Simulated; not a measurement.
The cluster C₁₀. Charge 0, multiplicity 3. Geometry PBE-D4/def2-SVP, that of the neutral singlet; atoms count from 1.

Cartesian coordinates in Å:
```
C -1.822 0.993 -0.664
C 1.402 -0.192 1.662
C -1.428 1.307 0.541
C 0.630 -1.198 -1.488
C 1.683 -0.917 0.613
C -0.683 1.300 1.613
C 0.410 0.633 1.867
C -0.445 -0.685 -2.025
C 1.547 -1.416 -0.585
C -1.294 0.176 -1.534
```

The charge 0 triplet is spin-contaminated (final ⟨S²⟩ up to 2.14, 2.00 for a pure state). At PBE0-D4/def2-TZVP a singlet of charge 0 lies 3.22 eV below the triplet at the same geometry. The structure comes from a short search, and lower isomers may exist.

(1) Estimate the Mulliken populations from the PBE0/def2-TZVP orbitals of the program.

(2) Where does the spin sit?

(3) And the Mayer bond orders between heavy atoms (over 0.3)?

Answers

(1) 
```
atom  charge (e)  spin (α − β)
  C1       -0.03         -0.20
  C2       -0.01          0.60
  C3        0.01          0.41
  C4        0.01          0.42
  C5        0.04         -0.22
  C6       -0.03          0.45
  C7        0.05         -0.24
  C8       -0.03         -0.21
  C9       -0.03          0.43
 C10        0.03          0.55
```
Mulliken values depend strongly on the basis.

(2) Summed by element: C 2.00, of 2 unpaired in all. Largest on single atoms: C2 0.60, C10 0.55, C6 0.45.

(3) C1–C3 1.90 (1.31 Å); C1–C10 1.64 (1.31 Å); C2–C5 1.65 (1.31 Å); C2–C7 1.65 (1.31 Å); C3–C6 1.49 (1.31 Å); C4–C8 1.90 (1.31 Å); C4–C9 1.49 (1.31 Å); C5–C9 1.91 (1.31 Å); C6–C7 1.89 (1.31 Å); C8–C10 1.65 (1.31 Å).
